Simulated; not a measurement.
Cost and result for the atomization energy of `CN([SiH2]Cl)[SiH2]Cl` (13 atoms, 12 bonds).

```json
{"atom": "C1", "x (Å)": "-1.239", "y (Å)": "0.284", "z (Å)": "-0.822"}
{"atom": "N2", "x (Å)": "-0.062", "y (Å)": "-0.017", "z (Å)": "0.001"}
{"atom": "Si3", "x (Å)": "0.825", "y (Å)": "-1.440", "z (Å)": "-0.351"}
{"atom": "Cl4", "x (Å)": "1.905", "y (Å)": "-1.264", "z (Å)": "-2.099"}
{"atom": "Si5", "x (Å)": "0.406", "y (Å)": "1.142", "z (Å)": "1.176"}
{"atom": "Cl6", "x (Å)": "-0.986", "y (Å)": "1.241", "z (Å)": "2.692"}
{"atom": "H7", "x (Å)": "-2.036", "y (Å)": "0.716", "z (Å)": "-0.211"}
{"atom": "H8", "x (Å)": "-1.635", "y (Å)": "-0.629", "z (Å)": "-1.272"}
{"atom": "H9", "x (Å)": "-1.000", "y (Å)": "0.983", "z (Å)": "-1.628"}
{"atom": "H10", "x (Å)": "1.784", "y (Å)": "-1.688", "z (Å)": "0.745"}
{"atom": "H11", "x (Å)": "-0.110", "y (Å)": "-2.564", "z (Å)": "-0.576"}
{"atom": "H12", "x (Å)": "0.446", "y (Å)": "2.503", "z (Å)": "0.592"}
{"atom": "H13", "x (Å)": "1.702", "y (Å)": "0.733", "z (Å)": "1.753"}
```

Total charge 0; spin multiplicity 1. The structure was optimised at the PBE0-D4/def2-TZVP level. It is one conformer, not always the lowest. Program: an electronic-structure code. All runs use 2 threads of an AMD EPYC 7R13 on a shared host and a share of an NVIDIA H100 80 GB. Times are those of one run each, without the atoms' runs, and a repeat can differ threefold. Electronic energies, without spin–orbit coupling; frozen cores. CCSD(T)/CBS adds CCSD(T) − MP2 in def2-TZVPP to the MP2 limit, and its time is that of the two runs behind it. T1 = 0.010. B3LYP takes the VWN-RPA correlation (the form of Gaussian; ORCA's B3LYP/G).

CCSD(T)/CBS is a level of theory with its own doubt, some kJ/mol a heavy atom from the limit and from the frozen cores, so smaller differences don't rank the functionals.

```tsv
level	functions	wall time	atomization (kcal/mol)	difference from CCSD(T)/CBS	per bond
PBE0-D4/def2-TZVPP	328	3 s	1061.4	-5.9	-0.5
B2PLYP/def2-TZVPP	328	3.1 s	1049.4	-17.9	-1.5
r2SCAN-D4/def2-TZVPP (with forces)	328	3.1 s	1065.0	-2.3	-0.2
PBE-D4/def2-TZVPP (with forces)	328	3.3 s	1071.0	3.7	0.3
ωB97X-V/def2-TZVPP	328	3.9 s	1073.3	6.0	0.5
ωB97M-V/def2-TZVPP (with forces)	328	3.9 s	1071.1	3.8	0.3
CCSD(T)/def2-TZVPP	328	3.9 s	1035.3	-32.0	-2.7
B3LYP-D4/def2-TZVPP (with forces)	328	4.3 s	1062.5	-4.8	-0.4
MP2/def2-QZVPP	604	4.7 s	1068.8	1.5	0.1
CCSD(T)/CBS(def2)	–	8.6 s	1067.3	0.0	0.0
```

From PBE to PBE0 (25 % exact exchange), in def2-TZVPP and without D4, the atomization energy moves by −8.2 kcal/mol: exact exchange takes away binding that semilocal exchange gives to molecules. In def2-TZVPP, CCSD(T) changes the Hartree–Fock value by +246.7 kcal/mol (the triples alone add +14.6 kcal/mol) and MP2 changes it by +261.0 kcal/mol; breaking electron pairs costs correlation energy, which Hartree–Fock lacks. The D4 term adds +15.5 kcal/mol with B3LYP and +8.3 kcal/mol with PBE0; it sums over pairs of atoms, weighted by their polarisabilities, and B3LYP, whose exchange is more repulsive, gets the larger term.
